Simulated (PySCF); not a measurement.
Members of one series of related molecules.

All values: CAM-B3LYP/def2-SVPD (PySCF) at PBE0-D3(BJ)/def2-SVP geometries, gas phase, one conformer each. Core orbitals are frozen in the response; Δα² is half the sum of the squared differences of the principal polarisabilities. Atoms past krypton carry effective core potentials. The calculation is non-relativistic apart from the core potentials, for gallium and selenium too.

(1) Rank by HOMO energy, highest first.
A. `[CH3][Sb]([CH3])([CH3])->[Ga]([Cl])([Cl])[Cl]` (Ga(SbMe3)Cl3)
B. `[SH2]->[Ga]([Cl])([Cl])[Cl]` (Ga(H2S)Cl3)
C. `C[N+]#[C-]->[Ga]([Cl])([Cl])[Cl]` (Ga(CNMe)Cl3)
D. `[PH3]->[Ga]([Cl])([Cl])[Cl]` (Ga(PH3)Cl3)
E. `C[Se](C)->[Ga]([Cl])([Cl])[Cl]` (Ga(SeMe2)Cl3)
F. `C[NH](C)->[Ga]([Cl])([Cl])[Cl]` (Ga(NHMe2)Cl3)

(2) Rank by mean static polarisability, lowest first.
A. Ga(NCMe)Cl3 (`CC#[N]->[Ga]([Cl])([Cl])[Cl]`)
B. Ga(H2O)Cl3 (`[OH2]->[Ga]([Cl])([Cl])[Cl]`)
C. Ga(SeMe2)Cl3 (`C[Se](C)->[Ga]([Cl])([Cl])[Cl]`)
D. Ga(SbMe3)Cl3 (`[CH3][Sb]([CH3])([CH3])->[Ga]([Cl])([Cl])[Cl]`)
E. Ga(SMe2)Cl3 (`C[S](C)->[Ga]([Cl])([Cl])[Cl]`)
F. Ga(H2S)Cl3 (`[SH2]->[Ga]([Cl])([Cl])[Cl]`)

(3) Rank by polarisability anisotropy Δα, highest first.
A. Ga(CNMe)Cl3 (`C[N+]#[C-]->[Ga]([Cl])([Cl])[Cl]`)
B. Ga(PH3)Cl3 (`[PH3]->[Ga]([Cl])([Cl])[Cl]`)
C. Ga(NH3)Cl3 (`[NH3]->[Ga]([Cl])([Cl])[Cl]`)
D. Ga(SMe2)Cl3 (`C[S](C)->[Ga]([Cl])([Cl])[Cl]`)
E. Ga(NH2Me)Cl3 (`C[NH2]->[Ga]([Cl])([Cl])[Cl]`)

Answers

(1) A (-9.04 eV), E (-9.58 eV), C (-9.78 eV), F (-9.99 eV), D (-10.12 eV), B (-10.30 eV).

(2) B (11.12 Å³), F (13.47 Å³), A (14.52 Å³), E (16.75 Å³), C (17.79 Å³), D (22.21 Å³).

(3) A (2.57 Å³), D (2.19 Å³), C (1.70 Å³), E (1.40 Å³), B (0.48 Å³).

All values together:

```tsv
SMILES	change	formula	μ (D)	HOMO (eV)	LUMO (eV)	α (Å³)	Δα (Å³)	electrons	α per electron (Å³)
[NH3]->[Ga]([Cl])([Cl])[Cl]	parent	Cl3GaH3N	6.16	-10.07	-0.40	11.69	1.70	92	0.127
C[NH2]->[Ga]([Cl])([Cl])[Cl]	donor: NH3 to NH2Me	CH5Cl3GaN	6.34	-10.03	-0.13	13.28	1.40	100	0.133
C[N+]#[C-]->[Ga]([Cl])([Cl])[Cl]	donor: NH3 to CNMe	C2H3Cl3GaN	9.57	-9.78	-0.59	14.77	2.57	104	0.142
[CH3][Sb]([CH3])([CH3])->[Ga]([Cl])([Cl])[Cl]	donor: NH3 to SbMe3	C3H9Cl3GaSb	8.08	-9.04	0.06	22.21	1.99	160	0.139
CC#[N]->[Ga]([Cl])([Cl])[Cl]	donor: NH3 to NCMe	C2H3Cl3GaN	9.70	-9.76	-0.25	14.52	2.23	104	0.140
[OH2]->[Ga]([Cl])([Cl])[Cl]	donor: NH3 to H2O	Cl3GaH2O	4.91	-10.27	-0.72	11.12	2.24	92	0.121
[SH2]->[Ga]([Cl])([Cl])[Cl]	donor: NH3 to H2S	Cl3GaH2S	4.66	-10.30	-0.55	13.47	0.48	100	0.135
C[S](C)->[Ga]([Cl])([Cl])[Cl]	donor: NH3 to SMe2	C2H6Cl3GaS	6.17	-9.89	-0.14	16.75	2.19	116	0.144
C[Se](C)->[Ga]([Cl])([Cl])[Cl]	donor: NH3 to SeMe2	C2H6Cl3GaSe	6.36	-9.58	-0.25	17.79	2.34	134	0.133
[PH3]->[Ga]([Cl])([Cl])[Cl]	donor: NH3 to PH3	Cl3GaH3P	5.95	-10.12	-0.33	14.34	0.48	100	0.143
C[NH](C)->[Ga]([Cl])([Cl])[Cl]	donor: NH3 to NHMe2	C2H7Cl3GaN	6.51	-9.99	0.07	14.88	1.20	108	0.138
```

Problem. Give the shifts from the parent, `[NH3]->[Ga]([Cl])([Cl])[Cl]`.

Solution. 
```json
{"SMILES": "C[NH2]->[Ga]([Cl])([Cl])[Cl]", "change in μ (D)": "+0.18", "change in HOMO (eV)": "+0.04", "change in LUMO (eV)": "+0.27", "change in mean α (Å³)": "+1.59"}
{"SMILES": "C[N+]#[C-]->[Ga]([Cl])([Cl])[Cl]", "change in μ (D)": "+3.41", "change in HOMO (eV)": "+0.29", "change in LUMO (eV)": "-0.19", "change in mean α (Å³)": "+3.08"}
{"SMILES": "[CH3][Sb]([CH3])([CH3])->[Ga]([Cl])([Cl])[Cl]", "change in μ (D)": "+1.92", "change in HOMO (eV)": "+1.03", "change in LUMO (eV)": "+0.46", "change in mean α (Å³)": "+10.52"}
{"SMILES": "CC#[N]->[Ga]([Cl])([Cl])[Cl]", "change in μ (D)": "+3.54", "change in HOMO (eV)": "+0.31", "change in LUMO (eV)": "+0.15", "change in mean α (Å³)": "+2.83"}
{"SMILES": "[OH2]->[Ga]([Cl])([Cl])[Cl]", "change in μ (D)": "-1.25", "change in HOMO (eV)": "-0.20", "change in LUMO (eV)": "-0.32", "change in mean α (Å³)": "-0.57"}
{"SMILES": "[SH2]->[Ga]([Cl])([Cl])[Cl]", "change in μ (D)": "-1.50", "change in HOMO (eV)": "-0.23", "change in LUMO (eV)": "-0.15", "change in mean α (Å³)": "+1.78"}
{"SMILES": "C[S](C)->[Ga]([Cl])([Cl])[Cl]", "change in μ (D)": "+0.01", "change in HOMO (eV)": "+0.18", "change in LUMO (eV)": "+0.26", "change in mean α (Å³)": "+5.06"}
{"SMILES": "C[Se](C)->[Ga]([Cl])([Cl])[Cl]", "change in μ (D)": "+0.20", "change in HOMO (eV)": "+0.49", "change in LUMO (eV)": "+0.15", "change in mean α (Å³)": "+6.10"}
{"SMILES": "[PH3]->[Ga]([Cl])([Cl])[Cl]", "change in μ (D)": "-0.21", "change in HOMO (eV)": "-0.05", "change in LUMO (eV)": "+0.07", "change in mean α (Å³)": "+2.65"}
{"SMILES": "C[NH](C)->[Ga]([Cl])([Cl])[Cl]", "change in μ (D)": "+0.35", "change in HOMO (eV)": "+0.08", "change in LUMO (eV)": "+0.47", "change in mean α (Å³)": "+3.19"}
```

Problem. How closely does the mean polarisability follow the number of electrons in this set?

Solution. The correlation coefficient is 0.98; α per electron runs from 0.121 to 0.144 Å³.

Run times: 11 timed runs behind this (TDDFT CAM-B3LYP/def2-SVPD; inputs of 7 to 17 atoms) needed 37 s to 6.1 min of wall time each (median 1.7 min), on one thread of various Arm Neoverse and Intel Xeon processors. The hosts were shared with other jobs, which can slow a run.
